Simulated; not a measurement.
Two structures of C$_{7}$H$_{11}$O$_{2}$, doublet, reached by relaxing down either side of one saddle point (PBE0-D4/def2-TZVP). Energies are electronic, without zero-point energy. Basis: def2-TZVPP and def2-QZVPP; cores frozen in the correlated methods; orbitals are unrestricted. Extrapolation: Hartree–Fock as exp(−7.88 √X), correlation as X^−2.97. First:

C1  (-2.046, -0.813, -0.506)
C2  (-1.938, 0.272, -1.010)
C3  (-1.791, 1.580, -1.617)
C4  (0.640, 0.654, 1.570)
C5  (0.279, -0.322, 2.614)
C6  (1.143, 0.321, 0.261)
O7  (1.347, 1.138, -0.615)
O8  (1.369, -0.996, 0.097)
C9  (1.781, -1.375, -1.207)
H10  (-2.138, -1.776, -0.065)
H11  (-0.756, 1.919, -1.528)
H12  (-2.055, 1.546, -2.677)
H13  (-2.442, 2.309, -1.129)
H14  (0.467, 1.712, 1.727)
H15  (-0.811, -0.461, 2.641)
H16  (0.571, 0.034, 3.606)
H17  (0.732, -1.296, 2.431)
H18  (1.951, -2.449, -1.167)
H19  (1.000, -1.142, -1.934)
H20  (2.696, -0.855, -1.493)
(Å)

Second:

C1  (-1.311, -0.244, -0.080)
C2  (-2.176, 0.478, -0.740)
C3  (-2.460, 1.858, -1.118)
C4  (-0.099, 0.315, 0.643)
C5  (-0.031, -0.193, 2.079)
C6  (1.143, -0.033, -0.146)
O7  (1.815, 0.757, -0.753)
O8  (1.401, -1.346, -0.110)
C9  (2.529, -1.767, -0.869)
H10  (-1.427, -1.326, -0.025)
H11  (-1.709, 2.549, -0.710)
H12  (-2.458, 1.975, -2.205)
H13  (-3.442, 2.175, -0.756)
H14  (-0.146, 1.404, 0.633)
H15  (-0.915, 0.134, 2.629)
H16  (0.855, 0.191, 2.591)
H17  (0.006, -1.283, 2.104)
H18  (2.594, -2.844, -0.735)
H19  (2.395, -1.520, -1.923)
H20  (3.437, -1.281, -0.508)
(Å)

Q: Which bonds change from the first to the second?

A: C₄H₇O₂ ([CH3][CH][C]([O])[O][CH3]) + C₃H₄ (C#CC) → C₇H₁₁O₂ ([CH3][C][CH][CH]([CH3])[C]([O])[O][CH3]); bonds formed: C1–C4.

Q: Give the saddle point's structure and its height above each. (To be estimated.)

A: Computed: 10.27 kcal/mol above the first and 26.87 kcal/mol above the second (CCSD(T) at an estimated basis limit (MP2 extrapolated from triple and quadruple zeta, plus CCSD(T) − MP2 in triple zeta)).
C1  (-1.825, -0.052, 0.298)
C2  (-2.003, 0.639, -0.695)
C3  (-1.924, 1.558, -1.807)
C4  (0.108, 0.342, 1.310)
C5  (0.096, -0.647, 2.419)
C6  (0.952, 0.189, 0.140)
O7  (1.160, 1.058, -0.680)
O8  (1.470, -1.051, 0.029)
C9  (2.251, -1.274, -1.134)
H10  (-2.118, -0.801, 1.003)
H11  (-0.901, 1.938, -1.894)
H12  (-2.188, 1.063, -2.745)
H13  (-2.602, 2.403, -1.666)
H14  (-0.132, 1.373, 1.534)
H15  (-0.768, -0.495, 3.071)
H16  (0.992, -0.546, 3.044)
H17  (0.083, -1.672, 2.045)
H18  (2.596, -2.304, -1.070)
H19  (1.652, -1.130, -2.035)
H20  (3.100, -0.590, -1.169)
(Å)

No T1 diagnostic of these runs exceeds 0.026. ⟨S²⟩ of the unrestricted Hartree–Fock references: 0.79 to 1.01 (a pure state has 0.75). The unrestricted reference is spin-contaminated, which hurts MP2 most.

Labels in which every atom is bracketed show which atoms are joined, not bond orders.

For scale, one of the runs: CCSD(T)/def2-TZVPP, 433 basis functions (an equivalent command: `dft run in.yaml --threads 11 --backend cuda`). Time: 83 s of wall clock on 11 CPU threads and one NVIDIA H100; the host was shared. Peak host memory: 2.8 GiB.
